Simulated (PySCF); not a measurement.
Several orderings of computed values.

All species are isolated and taken at one optimised geometry, non-relativistic unless stated. Electronic properties by PySCF.

Dipoles, sizes and rotational constants follow the conformer. The torsions of the flexible species, by atom-mapped SMILES:
- `[CH2:1]=[CH:2][CH:3]([C:4]#[N:5])[C:6]#[N:7]`: C1–C2–C3–C4 -120°
- `[CH3:1][CH2:2][C:3](=[O:4])[CH2:5][SiH3:6]`: C1–C2–C3–O4 13°, C2–C3–C5–Si6 94°
- `[H]/[N:7]=[CH:6]\[CH:5]=[C:4]=[CH:3][C:2]#[N:1]`: C4–C5–C6–N7 180°
- `[N:1]#[C:2][CH2:3][SiH:4]([Cl:5])[CH2:6][C:7]#[N:8]`: C2–C3–Si4–Cl5 65°, C3–Si4–C6–C7 -60°
- `[O:1]=[CH:2][c:3]1[n:4][n:5]([SiH3:6])[n:7][c:8]1[CH:9]=[O:10]`: O1–C2–C3–N4 180°, N7–C8–C9–O10 0°
- `[CH3:1][CH2:2][O:3][C@H:4]1[CH2:5][SiH2:6]1`: C1–C2–O3–C4 177°, C2–O3–C4–C5 -160°

Task: Rank by lowest singlet excitation, lowest first (TDDFT CAM-B3LYP/def2-SVPD at GFN2-xTB geometries).
A. `CCC(=O)C[SiH3]`
B. `CC1=CC(F)=CC=C1`
C. `C#C[C@@H]1C[C@]12C[C@@H]2F`
D. `[H]/N=C\C=C=CC#N`
E. `N#CC(C#N)C=C`
F. `C1SCSCS1`
G. `C1C[SiH2]CCO1`

Result: A (4.54 eV), D (4.64 eV), F (5.09 eV), B (5.43 eV), C (6.40 eV), G (7.18 eV), E (7.61 eV).

Task: Rank by HOMO energy, lowest first (CAM-B3LYP/def2-SVPD at GFN2-xTB geometries).
A. `[SiH2]1CCOCC1`
B. `Cc1cccc(F)c1`
C. `[H]/N=C\C=C=CC#N`
D. `C1SCSCS1`
E. `N#CC[SiH](Cl)CC#N`

Result: E (-10.51 eV), C (-9.44 eV), A (-8.79 eV), B (-8.34 eV), D (-7.86 eV).

Task: By how much do the two ends of that ranking differ?

Result: By 2.65 eV, between `C1SCSCS1` and `N#CC[SiH](Cl)CC#N`.

Task: Rank by lowest triplet excitation (Tamm–Dancoff), lowest first (TDA CAM-B3LYP/def2-SVPD at GFN2-xTB geometries).
A. `C#C[C@@H]1C[C@]12C[C@@H]2F`
B. `O=Cc1nn([SiH3])nc1C=O`
C. `CCC(=O)C[SiH3]`
D. `C1SCSCS1`
E. `C1[SiH2]CCOC1`
F. `C=CC(C#N)C#N`
G. `[H]/N=C\C=C=CC#N`
H. `N#CC[SiH](Cl)CC#N`

Result: B (2.99 eV), G (3.82 eV), C (4.01 eV), F (4.51 eV), D (4.63 eV), A (5.35 eV), H (6.38 eV), E (7.01 eV).

Task: Rank by smallest rotational constant, highest first (GFN2-xTB).
A. `CCO[C@H]1C[SiH2]1`
B. `C(C#N)(C=C)C#N`
C. `C(C[SiH](CC#N)Cl)#N`
D. `CCC(=O)C[SiH3]`
E. `C1OCC[SiH2]C1`

Result: E (1.889 GHz), B (1.488 GHz), D (1.392 GHz), A (1.323 GHz), C (0.780 GHz).

Task: Rank by HOMO–LUMO gap, highest first (CAM-B3LYP/def2-SVPD at GFN2-xTB geometries).
A. `N#CC[SiH](Cl)CC#N`
B. `C=CC(C#N)C#N`
C. `Cc1cccc(F)c1`
D. `CCC(=O)C[SiH3]`

Result: A (11.06 eV), B (10.38 eV), D (9.27 eV), C (8.98 eV).

Task: By how much do the two ends of that ranking differ?

Result: By 2.08 eV, between `N#CC[SiH](Cl)CC#N` and `Cc1cccc(F)c1`.

Task: Rank by static isotropic polarisability, lowest first (CAM-B3LYP/def2-SVPD at GFN2-xTB geometries).
A. `C#C[C@@H]1C[C@]12C[C@@H]2F`
B. `Cc1cccc(F)c1`
C. `O=CC1=NN([SiH3])N=C1C=O`
D. `C1SCSCS1`
E. `O1CC[SiH2]CC1`

Result: E (75.5 au), A (77.1 au), B (79.2 au), D (93.9 au), C (98.9 au).

Task: Give the two extremes of that set as polarisability volumes in Å³.

Result: `C1C[SiH2]CCO1`: 11.19 Å³; `O=Cc1nn([SiH3])nc1C=O`: 14.65 Å³.

Timing: 10 timed runs behind this (inputs of 11 to 16 atoms) needed 21 s to 1.7 min of wall time each (median 42 s), on one thread of various Arm Neoverse and Intel Xeon processors (where recorded). Some hosts were shared with other jobs, which can slow a run.
